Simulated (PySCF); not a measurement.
Compound: C6H9N.
Numbering: `[CH2:1]=[CH:2][C:3]([CH3:4])([CH3:5])[C:6]#[N:7]` (hydrogens: H8, H9 on C1; H10 on C2; H11, H12, H13 on C4; H14, H15, H16 on C5)

Geometry (GFN2-xTB, Å), atoms numbered from 1 in this order:
```xyz
16
C6H9N angstrom
C      2.1906    0.0514   -0.5146
C      1.0004   -0.5160   -0.4821
C     -0.2321    0.0713    0.1649
C     -1.1572    0.6300   -0.9306
C     -0.9628   -1.0030    0.9849
C      0.1205    1.1566    1.0589
N      0.3734    2.0122    1.7735
H      3.0230   -0.4152   -1.0136
H      2.3846    1.0004   -0.0420
H      0.8277   -1.4696   -0.9639
H     -0.6454    1.4043   -1.4988
H     -2.0555    1.0569   -0.4889
H     -1.4455   -0.1690   -1.6103
H     -1.2743   -1.8162    0.3325
H     -0.3089   -1.4033    1.7574
H     -1.8459   -0.5819    1.4614
```

Theory: TDDFT B3LYP/def2-SVPD, vertical, gas phase, core orbitals frozen in the response in PySCF 2.14.0, density-fitted response routines.

Kohn–Sham orbitals with the atoms that hold most of them (Löwdin shares over 4%, at most four atoms; ? is withheld):

```csv
orbital,ε (eV),atoms
LUMO+2,0.66,"N7 30%, C6 23%, C5 8%, C3 6%"
LUMO+1,0.25,"C5 16%, C4 15%, H14 8%, C2 8%"
LUMO,-0.41,?
HOMO,?,"C1 38%, C2 36%, C3 5%, C4 4%"
HOMO-1,-9.14,?
HOMO-2,-9.20,"N7 42%, C6 30%, C5 8%, C3 7%"
HOMO-3,-9.80,"N7 59%, C6 15%, C3 6%, C2 5%"
```

Which atoms hold the LUMO, and with what shares?

C1 (bonded to C and 2 H) 36%; C2 (bonded to 2 C and H) 33%; H9 (bonded to C) 6%; H8 (bonded to C) 6%. By element: carbon 69% or more, hydrogen 12% or more.

Give the leading atoms of the HOMO-1.

N7 (bonded to C) 41%; C6 (bonded to C and N) 30%; C3 (bonded to 4 C) 8%; C4 (bonded to C and 3 H) 7%. By element: carbon 44% or more, nitrogen 41%.

What is the HOMO energy, and the HOMO–LUMO gap?

ε(HOMO) = -7.82 eV; the gap is 7.41 eV (0.2725 hartree).

How does S1 compare with the orbital gap of 7.41 eV?

S1 is at 7.20 eV (f = 0.042), 0.21 eV below the gap, made of HOMO→LUMO+1 (89%). Its leading pair isn't HOMO and LUMO; the energies of that pair differ by 8.07 eV. 

Next come S2 at 7.35 eV (f 0.200), HOMO→LUMO (63%), HOMO→LUMO+2 (20%); S3 at 7.54 eV (f 0.102), HOMO→LUMO+2 (38%), HOMO→LUMO+3 (28%), HOMO→LUMO (21%); S4 at 7.61 eV (f 0.029), HOMO→LUMO+3 (58%), HOMO→LUMO+2 (36%); S5 at 7.67 eV (f 0.0029), HOMO-1→LUMO (66%), HOMO-2→LUMO (19%).

Löwdin shares depend on the basis, the more so with diffuse functions.

One conformer stands for the species.

The TDDFT B3LYP/def2-SVPD run behind this (16 atoms in its input) took 60 s of wall time on one thread (processor not recorded).
